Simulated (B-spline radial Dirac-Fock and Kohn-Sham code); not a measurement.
## Form factor and incoherent scattering function of Xe²⁰⁺

System: Xe²⁰⁺, [Ar] 3d10 4s2 4p4.

Method: relativistic Hartree-Fock (Dirac-Fock) wave functions, averaged over the configuration. Computed with an atomic code on a B-spline grid. f₀ is the Fourier transform of the spherical electron density, S the Waller-Hartree incoherent function, and s = sin θ/λ.

```
s (Å⁻¹)      f₀       S
      0  34.000   0.000
   0.07  33.826   0.181
   0.09  33.713   0.297
   0.11  33.574   0.441
   0.13  33.407   0.610
   0.16  33.111   0.909
    0.2  32.632   1.382
   0.24  32.067   1.926
   0.29  31.255   2.684
   0.35  30.156   3.666
   0.43  28.546   5.027
   0.52  26.642   6.541
   0.64  24.129   8.438
   0.77  21.617  10.297
   0.94  18.789  12.440
   1.15  15.935  14.722
    1.4  13.155  17.056
    1.7  10.436  19.469
   2.07   7.985  21.961
   2.51   6.254  24.304
   3.06   5.161  26.472
   3.72   4.339  28.321
   4.53   3.427  29.883
```

f₀ starts at the number of electrons, 34, and has fallen to half at s ≈ 1.07 Å⁻¹. The sum of ⟨r²⟩ over the electrons is 4.846 bohr².
